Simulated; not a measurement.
`[SiH3][O][InH][O][SiH3]`. Charge 0, multiplicity 1. In: def2 effective core potential.

Z-matrix (Å, degrees):
```
Si
O 1 1.629
H 1 1.492 2 111.6
H 1 1.489 2 111.2 3 -120.6
H 1 1.488 2 109.1 3 119.6
In 2 1.969 1 139.7 3 31.5
O 6 1.969 2 110.2 1 7.5
H 6 1.681 2 124.9 1 -172.5
Si 7 1.629 6 139.6 2 7.3
H 9 1.489 7 111.2 6 -89.1
H 9 1.492 7 111.6 6 31.5
H 9 1.488 7 109.1 6 151.1
```

List the harmonic frequencies (cm⁻¹, unscaled) at PBE0-D4/def2-TZVP. (An estimate is asked.)

The calculation gave: 41, 63, 64, 78, 80, 132, 175, 398, 407, 440, 456, 719, 720, 730, 739, 945, 955, 958, 959, 966, 997, 1001, 1029, 1945, 2187, 2190, 2204, 2205, 2211, 2213.

Is this a minimum?

Yes, all 30 modes are real.

Give the ideal-gas thermochemistry at 298.15 K and 1 bar (rigid rotor, harmonic oscillator; point group C2, symmetry number 2).

Zero-point energy 168.7 kJ/mol; H(298) − E = 197.5 kJ/mol; entropy 429.7 J/(mol·K), of which translation 175.5, rotation 118.2, vibration 136.0; G(298) − E = 69.4 kJ/mol. Modes under 100 cm⁻¹ are hindered rotations or soft bends, so the harmonic entropy is rough.

And at 400, 500, 600, 800 and 1000 K?


```csv
T (K),H − E (kJ/mol),S (J/mol/K),G − E (kJ/mol)
400,213.1,474.6,23.3
500,230.6,513.6,-26.2
600,249.8,548.6,-79.3
800,292.2,609.3,-195.3
1000,338.3,660.8,-322.4
```

Wall times of runs on this molecule (12 atoms): PBE0-D4/def2-TZVP relaxation, 51 s; PBE0-D4/def2-TZVP vibrational analysis, 8 min. They ran on one NVIDIA H100 GPU, with 2 threads (processor not recorded). Some GPUs were shared with other jobs. The program was a development build.
